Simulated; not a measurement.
Reaction (isomerisation): `BN(C)[SiH2][SiH3]` → `C[SiH]([SiH3])BN`

Gas-phase electronic energies from the program, PBE0-D4/def2-TZVP geometries. CCSD(T)/CBS is the MP2 limit (def2-TZVPP, def2-QZVPP) plus CCSD(T) − MP2 in def2-TZVPP, frozen cores. Functionals use def2-TZVPP. B3LYP here is the variant with VWN-RPA as its local correlation; programs differ in this. Each species was taken in one conformer, which may not be the lowest.

```csv
level,ΔE (kJ/mol),difference from CCSD(T)/CBS
PBE-D4,-36.8,-17.0
r2SCAN-D4,-30.6,-10.8
B3LYP-D4,-19.7,0.1
ωB97X-V,-19.9,-0.1
ωB97M-V,-20.2,-0.4
B2PLYP,-19.9,-0.1
PBE,-39.9,-20.1
PBE0,-35.1,-15.3
B3LYP,-24.7,-4.9
SCS-MP2/def2-TZVPP,-10.3,9.5
CCSD(T)/def2-TZVPP,-18.2,1.6
MP2/def2-QZVPP,-16.1,3.7
SCS-MP2/def2-QZVPP,-11.0,8.8
HF/CBS(def2),-4.3,15.5
MP2/CBS(def2),-17.2,2.6
CCSD/CBS(def2),-18.7,1.1
CCSD(T)/CBS,-19.8,0
```

Largest T1 diagnostic among the species: 0.013.

From PBE to PBE0 (25 % exact exchange), in def2-TZVPP and without D4, ΔE moves by +4.7 kJ/mol. In def2-TZVPP, CCSD(T) changes the Hartree–Fock value by −12.4 kJ/mol (the triples alone add −1.1 kJ/mol) and MP2 changes it by −9.8 kJ/mol.

CCSD(T)/CBS has its own doubt, a few kJ/mol and more with outer-core shells, so smaller differences from it don't rank the levels.

Wall times of runs on species here (15 atoms): PBE-D4/def2-TZVPP single point (2 runs), 3.2 to 3.7 s each; B3LYP-D4/def2-TZVPP single point (2 runs), 6.5 to 8 s each; PBE0-D4/def2-TZVP relaxation (2 runs), 26 to 34 s each; CCSD(T)/def2-TZVPP single point (2 runs), 16 to 18 min each. They ran on 4 threads of Arm Neoverse V1 or Arm Neoverse V2. The hosts were shared, so the times are rough. The program was a development build.
